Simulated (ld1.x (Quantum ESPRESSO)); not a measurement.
Scattering properties, TM potential for Ra

Ra, norm-conserving Troullier–Martins (Kleinman–Bylander form), made with ld1.x (Quantum ESPRESSO) 7.5 (LDA (PZ), scalar-relativistic). Core [Xe] 4f14 5d10, reference 6s2 6p6 6d0.5 7s1.5 7p0. Waves: 6s (bound): rc 2.30 bohr; 6p (bound): rc 2.10 bohr; 6d (bound): rc 4.20 bohr. Local part: all-electron potential smoothed inside 1.75 bohr (lloc = -2). Core correction: a·sin(br)/r model core, default radius (core density twice the valence density).

Occupied shells without a wave of their own: 7s. They enter only through the test configuration that unscreens the potential, and ld1.x also counts them in the model core charge.

The phase is arctan(r·u′/u) with u = r·R(r), unwrapped; energies in Ry, scanned from -5 to 5 Ry. A pole is an energy at which the radial function vanishes at the test radius. The pseudo phase is shifted by a multiple of π to meet the all-electron one at the reference energy, and phase errors are pseudo minus all-electron; the curves can meet again beyond the range given. Levels narrower than the energy grid can be missing from the lists of poles.

| channel | radius (bohr) | reference energy (Ry) | poles, all-electron | poles, pseudo | unbroken range about the reference energy with phases within 0.05 rad | phase error 1 Ry above the reference energy (rad) |
| --- | --- | --- | --- | --- | --- | --- |
| s | 4.56 | -2.57 | -2.57, 0.43, 3.53 | -2.57, 0.10, 1.14, 4.03 | below -0.6 | -0.000 |
| p | 4.56 | -1.21 | -1.18, 1.19, 4.57 | -1.18, 1.12, 3.61 | below 0.1 | -0.006 |
| d | 4.56 | -0.10 | 0.21, 2.51 | 0.21, 2.25, 4.53 | below 0.9 | -0.045 |

The potential misses its own reference levels by up to 0.6 eV. ld1.x takes every shell without a wave as core, so the model core holds the 7s electrons as well and exchange and correlation see them twice. This cancels in the reference configuration, but the file is broken for other ones, and its errors say nothing about a proper core correction.

Phases in the d channel:

```tsv
E (Ry)	all-electron	pseudo
-5.00	1.472	1.472
-4.48	1.466	1.466
-3.96	1.459	1.459
-3.44	1.450	1.450
-2.92	1.440	1.440
-2.40	1.425	1.425
-1.88	1.405	1.405
-1.36	1.372	1.372
-0.84	1.303	1.303
-0.32	0.956	0.956
0.20	-1.560	-1.561
0.72	-1.864	-1.878
1.24	-3.554	-3.827
1.76	-4.538	-4.584
2.28	-4.677	-4.719
2.80	-4.751	-4.838
3.32	-4.832	-5.952
3.84	-5.046	-7.723
4.36	-7.216	-7.833
4.88	-7.700	-7.895
```

Timing: the run behind this needed 4.3 s (wall time) on one thread (processor not recorded).
